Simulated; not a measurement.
The numbers below are computed, except where a source is named.
All-electron atom: the lawrencium ion Lr5+ in [Rn] 5f12. Code: a radial shooting solver on a logarithmic mesh with Libxc functionals. Model: scalar-relativistic Kohn-Sham, BLYP, spin-polarised, spherical densities, finite nucleus; open shells are filled with parallel spins first (spin-orbit coupling, left out, can overturn this in heavy ions); Fermi nuclear charge, rms radius 5.95 fm (estimated from 0.836 A^(1/3) + 0.57 fm).

Normalised radial functions P(r) = r R(r), r in bohr:

r         6p down
0.001002   0.0038
0.001348   0.0061
0.001798   0.0094
0.002397   0.0146
0.003198   0.0226
0.004265   0.0344
0.005688   0.0516
0.007648   0.0764
0.0102     0.1080
0.0136     0.1452
0.01815    0.1807
0.0242     0.1989
0.03228    0.1753
0.04305    0.0857
0.05788   -0.0738
0.0772    -0.2298
0.103     -0.2563
0.1373    -0.0553
0.1832     0.2637
0.2443     0.3572
0.3285    -0.0094
0.4381    -0.4760
0.5843    -0.4269
0.7793     0.2192
1.039      0.8614
1.386      0.9909
1.864      0.6577
2.486      0.2713
3.316      0.0644
4.422      0.0073

6p down: eigenvalue -86.031 eV, 4 radial nodes at r = 0.0510, 0.144, 0.327, 0.717 bohr, <r> = 1.41 bohr, 90 % of the charge inside 2.01 bohr.

The calculation behind this took 0.36 s on one thread (processor not recorded).
